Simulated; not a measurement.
Ideal-gas functions of `N=C[SiH2]F` at 400 K and 1 bar, from a frequency run at PBE0-D4/def2-TZVP.

Molar mass 77.13 g/mol, point group Cs (symmetry number 1), electronic degeneracy 1, moments of inertia 44.105, 116.409, 154.534 u Å². Harmonic wavenumbers (cm⁻¹, unscaled): 130, 162, 444, 460, 644, 705, 785, 856, 926, 958, 1182, 1225, 1417, 1679, 2239, 2245, 3040, 3425.

Use S(trans) = R[1.5 ln M + 2.5 ln T − 1.1517]; rotational temperatures θ = 24.2544 K / I; S(rot) = R[ln(√π/σ · √(T³/θAθBθC)) + 1.5]; for each mode x = 1.438777 ν̃/T, S = R[x/(eˣ − 1) − ln(1 − e⁻ˣ)] and H = RT x/(eˣ − 1); 1 cm⁻¹ = 0.0119627 kJ/mol; R = 8.31446 J/(mol·K).

Task: By hand: the entropy, in J/(mol·K).

Result: Translation 169.2. Rotation: θ = 0.5499, 0.2084, 0.157 K, giving 108.7. Vibration, mode by mode: 14.71, 12.92, 5.25, 5.02, 2.97, 2.50, 1.99, 1.63, 1.33, 1.21, 0.63, 0.55, 0.31, 0.14, 0.02, 0.02, 0.00, 0.00, in all 51.2. Electronic 0.0. Sum 329.1 J/(mol·K).

Task: By hand: H − E and G − E in kJ/mol, counted from the electronic energy.

Result: Zero-point energy ½ × 22522 × 0.0119627 = 134.7; thermal vibration 11.7; translation, rotation and pV give 4 RT = 13.3. H − E = 159.7 kJ/mol, and G − E = 159.7 − 400 × 329.1/1000 = 28.1 kJ/mol.

Vibration gives 16 % of the entropy, 14.7 J/(mol·K) of it from the mode under 150 cm⁻¹: soft modes count most, and the harmonic formula is weakest for them. The sum counts one conformer and one mirror image; others add a mixing term.

Wall times of runs on this molecule (8 atoms): PBE0-D4/def2-TZVP relaxation, 30 s; PBE0-D4/def2-TZVP vibrational analysis, 1.8 min. They ran on 2 threads of Arm Neoverse V1. The hosts were shared, so the times are rough. The program was a development build.
